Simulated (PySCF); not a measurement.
PySCF was given this input:
```python
from pyscf import gto, scf, dft, solvent

mol = gto.M(
    atom='''
Si   -0.12932687   -0.03078494    0.34291485
N     1.53036920   -0.29680957    0.06910256
F    -0.91425315   -1.04085817   -0.60880122
F    -0.45330428    1.42789697   -0.21332823
H    -0.71532896   -0.13202087    1.65790659
H     1.91019946   -1.22722159    0.09927055
H     2.21113817    0.38454937    0.35746217
''',
    basis='cc-pvdz',
    verbose=3,
)

mf = dft.RKS(mol)
mf.xc = 'pbe'
mf = mf.PCM()
mf.with_solvent.method = 'IEF-PCM'
mf.with_solvent.eps = 4.7113
mf.kernel()
```

**Question.** What does this run give for the total energy, nuclear repulsion energy, HOMO energy, Mulliken (on the basis functions themselves) charges in atom order, HOMO-LUMO gap, dipole moment?

**Answer.** 
- total energy: -545.467336 Ha
- nuclear repulsion energy: 186.7150 Eh
- HOMO energy: -6.21 eV
- Mulliken (on the basis functions themselves) charges in atom order: Si1 0.62, N2 -0.21, F3 -0.27, F4 -0.27, H5 -0.10, H6 0.12, H7 0.12
- HOMO-LUMO gap: 6.85 eV
- dipole moment: 3.42 D
